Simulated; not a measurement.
Start from `N#[C][SnH]([Cl])[Cl]` and change one atom or group to get `C[NH][SnH]([Cl])[Cl]`.

PBE0-D4/def2-TZVP geometries, multiplicity 1. Each molecule was computed in one conformer, which needn't be the lowest.

Elements past krypton have def2 core potentials.

```csv
property,`N#[C][SnH]([Cl])[Cl]`
size of the dipole moment (ωB97M-V/def2-TZVPP) / D,3.31
size of the dipole moment (B3LYP/def2-TZVPP) / D,3.28
HOMO–LUMO gap (PBE/def2-TZVPP) / eV,5.19
HOMO energy (PBE/def2-TZVPP) / eV,-8.27
HOMO energy (B3LYP/def2-TZVPP) / eV,-9.45
HOMO–LUMO gap (PBE0/def2-TZVPP) / eV,7.57
```

(1) Give the same properties after the change, and the shifts. (Best estimate.)

Answers

(1) Computed: 
```
                                          property  `C[NH][SnH]([Cl])[Cl]`  shift
size of the dipole moment (ωB97M-V/def2-TZVPP) / D                    2.80  -0.51
  size of the dipole moment (B3LYP/def2-TZVPP) / D                    2.83  -0.45
               HOMO–LUMO gap (PBE/def2-TZVPP) / eV                    3.71  -1.48
                 HOMO energy (PBE/def2-TZVPP) / eV                   -6.00   2.27
               HOMO energy (B3LYP/def2-TZVPP) / eV                   -7.14   2.31
              HOMO–LUMO gap (PBE0/def2-TZVPP) / eV                    6.02  -1.55
```

With PBE0 the HOMO rises by 2.35 eV and the LUMO rises by 0.80 eV, so the gap narrows by about 1.55 eV. PBE moves the HOMO by 2.27 eV and ωB97M-V by 2.30 eV. The zero-point energy changes by 121.1 kJ/mol with +12 modes. Dipoles are sizes alone; their direction can turn.

Positive LUMOs are unbound, so they and the gaps depend on the basis.

B3LYP here is the variant with VWN-RPA as its local correlation; programs differ in this.

Wall times of runs on species here (6 to 10 atoms): PBE0-D4/def2-TZVPP single point (2 runs), 2.4 to 3.1 s each; B97M-V/def2-TZVPP single point (2 runs), 5.5 to 7.5 s each; wB97M-V/def2-TZVPP single point (2 runs), 7.5 to 12 s each; PBE0-D4/def2-TZVP relaxation (2 runs), 23 to 28 s each; PBE0-D4/def2-TZVP vibrational analysis (2 runs), 1.8 to 2 min each. They ran on 4 threads of Arm Neoverse V1 (where recorded). Some hosts were shared, and the program was a development build.
